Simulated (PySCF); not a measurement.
Here is a job for PySCF.
```python
from pyscf import gto, scf, dft

mol = gto.M(
    atom='''
C    -0.001647    0.863879    0.014277
C     0.749028   -0.430640    0.000480
C    -0.747382   -0.433240   -0.014757
H    -0.011940    1.440071    0.926921
H     0.006394    1.469948   -0.878830
H     1.270736   -0.710376   -0.902067
H     1.252402   -0.740253    0.903684
H    -1.267963   -0.744633    0.878021
H    -1.249629   -0.714756   -0.927730
''',
    basis='aug-cc-pvdz',
    charge=0,
    spin=0,
    verbose=3,
)

mf = dft.RKS(mol)
mf.xc = 'pbe'
mf = mf.density_fit(auxbasis='def2-universal-jkfit')
mf.kernel()
```

Question: Estimate the HOMO-LUMO gap that PySCF with DF-PBE/aug-cc-pVDZ returns for this input.

Answer: 6.79 eV

Question: What is the computed nuclear repulsion energy (DF-PBE/aug-cc-pVDZ)?

Answer: 76.1501 Eh

Question: Estimate the HOMO energy that DF-PBE/aug-cc-pVDZ returns for this input.

Answer: -7.07 eV

Question: What number of basis functions does DF-PBE/aug-cc-pVDZ give?

Answer: 123

Question: What Mulliken (on the basis functions themselves) charges in atom order does DF-PBE/aug-cc-pVDZ give?

Answer: C1 1.17, C2 1.17, C3 1.17, H4 -0.58, H5 -0.58, H6 -0.58, H7 -0.58, H8 -0.58, H9 -0.58. These are an artefact of Mulliken analysis with diffuse basis functions, not a real charge transfer from carbon to hydrogen.
